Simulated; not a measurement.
Species: Pu28+. Configuration: [Kr] 4d10 4f14 5s2 5p4. Calculated with a radial shooting solver on a logarithmic mesh with Libxc functionals: scalar-relativistic Kohn-Sham, LB94 model potential, spin-polarised, spherical densities, finite nucleus; open shells are filled with parallel spins first (spin-orbit coupling, left out, can overturn this in heavy ions); Fermi nuclear charge, rms radius 5.8948 fm.

X-ray form factor f0, the Fourier transform of the density (f0(0) = 66):

sin(theta)/lambda (1/angstrom),f0 (electrons)
0.05,65.867
0.1,65.473
0.15,64.825
0.2,63.938
0.25,62.832
0.3,61.530
0.4,58.442
0.5,54.902
0.6,51.129
0.8,43.613
1,36.883
1.25,30.041
1.5,24.822
2,18.115

Cost: the calculation behind this took 0.51 s (wall time) on one thread (processor not recorded).
